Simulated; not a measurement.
All-electron atom: Cs III in [Kr] 4d10 5s2 5p5.

Method: Dirac Kohn-Sham, revPBE, spin-unpolarised, spherical densities, finite nucleus; open shells are shared between the two j in proportion to 2j + 1; Fermi nuclear charge, rms radius 4.8041 fm; computed with a radial shooting solver on a logarithmic mesh with Libxc functionals.

Energy parts (hartree):
total: -7789.2262
kinetic: 8294.3890
electron-nucleus: -18907.6147
Hartree: 3016.4424
exchange-correlation: -192.4429

Orbitals (lengths in bohr, moments of r in powers of bohr; r(max) is where P^2 peaks; r(90%) holds 90 % of the orbital's charge):
orbital     occ.  eigenvalue (hartree)  r(90%)      <r^2>      <r>   r(max)  small-component weight
1s1/2          2             -1315.147  0.0470  0.0009250  0.02611  0.01678                4.12e-02
2s1/2          2             -206.7521   0.173    0.01477   0.1117  0.09502                8.86e-03
2p1/2          2             -194.5338   0.154    0.01089  0.09403  0.07270                8.90e-03
2p3/2          4             -181.5891   0.162    0.01216  0.09992  0.07768                8.41e-03
3s1/2          2             -43.48176   0.439     0.1021   0.2986   0.2727                2.66e-03
3p1/2          2             -38.37934   0.434    0.09684   0.2887   0.2592                2.60e-03
3p3/2          4             -35.89823   0.451     0.1047   0.3004   0.2702                2.47e-03
3d3/2          4             -26.93852   0.426    0.08708   0.2713   0.2186                2.35e-03
3d5/2          6             -26.41179   0.431    0.08933   0.2750   0.2217                2.31e-03
4s1/2          2              -8.71083   0.999     0.5447   0.6946   0.6430                7.88e-04
4p1/2          2              -6.87951    1.05     0.5907   0.7204   0.6569                7.24e-04
4p3/2          4              -6.37369    1.09     0.6363   0.7478   0.6809                6.83e-04
4d3/2          4              -3.39598    1.25     0.8008   0.8294   0.7162                5.42e-04
4d5/2          6              -3.31188    1.27     0.8207   0.8397   0.7243                5.31e-04
4f5/2          0              -0.27357    4.10      6.569    2.140   0.9519                1.41e-04
4f7/2          0              -0.27014    4.18      6.813    2.180   0.9628                1.37e-04
5s1/2          2              -1.56310    2.45      3.270    1.707    1.535                1.60e-04
5p1/2    1.66667              -1.10155    2.81      4.224    1.934    1.702                1.25e-04
5p3/2    3.33333              -1.03512    2.93      4.570    2.011    1.770                1.16e-04
6s1/2          0              -0.43866    5.78      18.55    4.084    3.793                3.33e-05

The highest occupied level is 5p3/2 at -28.167 eV. Summed over all electrons, <r^2> = 43.56 bohr^2, which gives a Langevin (diamagnetic) susceptibility term of -34.5 x 10^-6 cm^3/mol. The density falls to 0.001 e/bohr^3 at r = 3.81 bohr. The electron density at the nucleus is 2.964e+05 e/bohr^3. For comparison, the ionisation energy in NIST's Atomic Spectra Database is 33.195 eV (semi-empirical). In exact Kohn-Sham theory the highest level is minus the ionisation energy, but local and semilocal functionals leave it too shallow, through self-interaction and a potential that decays too fast; potentials with the right tail come closer.

Beside tabulated values, note that spin-unpolarised runs miss the spin-polarisation part of the exchange energy of open shells.

The run behind this took 0.22 s on one thread (processor not recorded).
